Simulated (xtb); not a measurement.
xtb input:

```bash
xtb mol.xyz --gfn 1 --sp --chrg 0 --uhf 1
```
mol.xyz:
```
9

C      0.12393264    -1.35269135     0.03528775
C      1.25250571    -0.57824751     0.11389256
N      1.12467246     0.75726050     0.07860209
C     -0.11296458     1.23297794    -0.03216478
N     -1.24310018     0.53534616    -0.11232241
C     -1.12612358    -0.80117936    -0.07790736
H      2.25383154    -0.98206948     0.20386098
H     -0.21190500     2.31288597    -0.06033642
H     -2.03703361    -1.38422148    -0.14213139
```

Problem. Predict the final energy.

Solution. -16.31987 Eh (GFN1-xTB).
